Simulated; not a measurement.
```yaml
crystal:
  periodic: [false, false, false]
  atoms:
    - {symbol: Cu, position_ang: [1.025800, -1.079251, -1.815269]}
    - {symbol: S, position_ang: [1.053132, -1.116595, 0.401344]}
    - {symbol: C, position_ang: [-0.793756, -1.151325, 0.733328]}
    - {symbol: C, position_ang: [-1.174788, 0.260444, 1.199442]}
    - {symbol: C, position_ang: [-0.229489, 1.253856, 0.512989]}
    - {symbol: C, position_ang: [1.180755, 0.711120, 0.727093]}
    - {symbol: H, position_ang: [-0.985059, -1.933609, 1.492697]}
    - {symbol: H, position_ang: [-1.293572, -1.439462, -0.210896]}
    - {symbol: H, position_ang: [-2.239905, 0.468414, 0.970154]}
    - {symbol: H, position_ang: [-1.055384, 0.335710, 2.301395]}
    - {symbol: H, position_ang: [-0.445241, 1.305603, -0.576459]}
    - {symbol: H, position_ang: [-0.328834, 2.278800, 0.926451]}
    - {symbol: H, position_ang: [1.943002, 1.128499, 0.042477]}
    - {symbol: H, position_ang: [1.525912, 0.836622, 1.773728]}
    - {symbol: C, position_ang: [0.943812, -0.971390, -3.652345]}
    - {symbol: N, position_ang: [0.873626, -0.887426, -4.826130]}
basis:
  gaussian: {orbitals: def2-SVPD, final_grid: {core_spheres: 8, valence_spheres: 7, degree: 23}}
magnetization: {spin_polarized: false, initial_magnetization: 2}
hamiltonian: {xc: {name: rPW86-PBE}, dispersion: d4}
output: {forces: true}
```

```sh
$ dft run in.yaml --threads 4 --pin off --events-out ev --progress --plain --max-ram 4787MiB
```

It prints (some lines left out):

```
Functional definition: rPW86-PBE
2202 factors; their error is unknown
mean field evaluation 1: about -62282.8484 eV, gradient 9.5e1 eV
mean field evaluation 2: about -61909.0588 eV, gradient 2.6e2 eV
mean field evaluation 4: about -62291.6701 eV, gradient 7.3e1 eV
mean field evaluation 8: about -62309.7508 eV, gradient 1.4e1 eV
mean field evaluation 16: about -62310.2331 eV, gradient 3.2e0 eV
mean field evaluation 32: about -62310.1791 eV, gradient 2.2e-4 eV
mean field evaluation 64: about -62309.5311 eV, gradient 1.1e1 eV
mean field evaluation 96: about -62309.5039 eV, gradient 9.7e0 eV
mean field evaluation 128: about -62310.0608 eV, gradient 3.2e0 eV
mean field evaluation 160: about -62285.5356 eV, gradient 9.6e1 eV
mean field evaluation 192: about -62309.2308 eV, gradient 1.7e0 eV
mean field -62310.17906030 eV, -2289.8568451096 hartree, gradient 3.3e-6 eV, S^2 2.000000; 11 other end points of the search recorded, 0 dependent functions left out
reference -62310.17922135 eV, -2289.8568510281 hartree; 46, 44 occupied and 199, 201 virtual orbitals, 2202 factors
Total energy: -62310.71743254 eV, -2289.8766299246 hartree
Atom 0 at     1.025800    -1.079251    -1.815269 Å, force     0.214045    -0.239159     0.463131 eV/Å
Atom 1 at     1.053132    -1.116595     0.401344 Å, force     1.036749    -1.346929    -1.427120 eV/Å
Atom 2 at    -0.793756    -1.151325     0.733328 Å, force    -0.573640     0.649060     0.779402 eV/Å
Atom 3 at    -1.174788     0.260444     1.199442 Å, force    -0.554354    -0.117560     0.211769 eV/Å
Atom 4 at    -0.229489     1.253856     0.512989 Å, force     0.078206     0.417025    -0.004790 eV/Å
Atom 5 at     1.180755     0.711120     0.727093 Å, force    -0.281496     0.947222     0.553965 eV/Å
Atom 6 at    -0.985059    -1.933609     1.492697 Å, force     0.031956     0.014361    -0.185891 eV/Å
Atom 7 at    -1.293572    -1.439462    -0.210896 Å, force     0.140927    -0.073555    -0.052670 eV/Å
Atom 8 at    -2.239905     0.468414     0.970154 Å, force     0.129979     0.064764     0.053147 eV/Å
Atom 9 at    -1.055384     0.335710     2.301395 Å, force    -0.034227    -0.008093    -0.126956 eV/Å
Atom 10 at    -0.445241     1.305603    -0.576459 Å, force     0.001134     0.020439     0.087066 eV/Å
Atom 11 at    -0.328834     2.278800     0.926451 Å, force    -0.069704    -0.147453    -0.121875 eV/Å
Atom 12 at     1.943002     1.128499     0.042477 Å, force    -0.058496    -0.245202     0.105579 eV/Å
Atom 13 at     1.525912     0.836622     1.773728 Å, force    -0.018241     0.114385     0.003001 eV/Å
Atom 14 at     0.943812    -0.971390    -3.652345 Å, force     0.003362    -0.164917     0.160988 eV/Å
Atom 15 at     0.873626    -0.887426    -4.826130 Å, force    -0.046200     0.115615    -0.498747 eV/Å
Dipole moment:    -0.386762     0.345377     1.581039 e Å
```

Run time 78 s (4 threads of Arm Neoverse V2 on a shared host).

With spin_polarized false and unpaired electrons the run is restricted open-shell.
